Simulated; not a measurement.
Coupled-cluster diagnostics for the cluster NbC8⁺.

Geometry of the singlet (PBE-D4/def2-SVP):

```xyz
9

Nb    3.156   -3.860   -2.766
C    -0.037    0.047    0.035
C    -2.206    2.670    1.891
C     1.411   -1.700   -1.199
C     0.692   -0.832   -0.587
C    -1.481    1.793    1.270
C     2.156   -2.594   -1.826
C    -0.757    0.916    0.650
C    -2.933    3.561    2.531
```

In the def2 sets Nb takes a core potential; there is no spin–orbit coupling. Correlated methods freeze 8 core orbitals; core or outer-core shells of Nb are correlated, in sets that lack core-valence functions. No other spin state of charge 1 was run. The geometry of the singlet was relaxed on an unsound state (an occupied level 0.26 eV above an empty one). Another isomer (singlet) lies 1.65 eV lower at PBE0-D4/def2-TZVP; other spin states weren't run for this one.

(1) Estimate the CCSD(T) correlation energy, the shares of MP2 and (T), T1 and the reference's ⟨S²⟩ for: charge 1, singlet, own geometry in def2-SVP; and the rough time on 4 threads of Intel Xeon on a shared host.

## Answers

(1) 
```
                          state     basis  correlation (eV)  MP2 share (%)  (T) share (%)     T1  ⟨S²⟩ (pure)  wall time                  remarks
charge 1, singlet, own geometry  def2-SVP           -36.034           93.1            7.3  0.039  0.00 (0.00)    2.2 min  restricted SCF unstable
```
Customary marks for T1 are 0.02 (closed shells), 0.045 (open shells) and about 0.05 (3d metals). T1 exceeds 0.02 in 1 of 1 rows and 0.045 in 0; the higher it lies, the less the single-reference result can be trusted.
